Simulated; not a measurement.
Mo9+, 33 electrons, occupied as [Ar] 3d9 4s2 4p4 (not the ground configuration). Method: non-relativistic Kohn-Sham, PBE, spin-polarised, spherical densities, point nucleus; open shells are filled with parallel spins first (spin-orbit coupling, left out, can overturn this in heavy ions); relativity is left out, which matters for an element this heavy; computed with a radial shooting solver on a logarithmic mesh with Libxc functionals.

Unscreened Slater integrals over Kohn-Sham orbitals (cm^-1). They are taken over the spin-up orbitals.

integral    value
F0(4p,4p)  184490
F2(4p,4p)   98290
F0(4p,4s)  188610
G1(4p,4s)  129800
F0(4p,3d)  236060
F2(4p,3d)   59683
G1(4p,3d)   19626
G3(4p,3d)   19182
F0(4s,4s)  193100
F0(4s,3d)  244530
G2(4s,3d)   20842
F0(3d,3d)  495000
F2(3d,3d)  245770
F4(3d,3d)  156590

Derived for the open shells (J is the average intra-shell exchange parameter used in DFT+U). 3d: Racah B = F2/49 - 5 F4/441 = 3240 cm^-1, C = 35 F4/441 = 12430 cm^-1, C/B = 3.84, F4/F2 = 0.637, J = (F2 + F4)/14 = 28740 cm^-1. 4p: J = F2/5 = 19660 cm^-1.

Run time: the run behind this needed 0.17 s on one thread (processor not recorded).
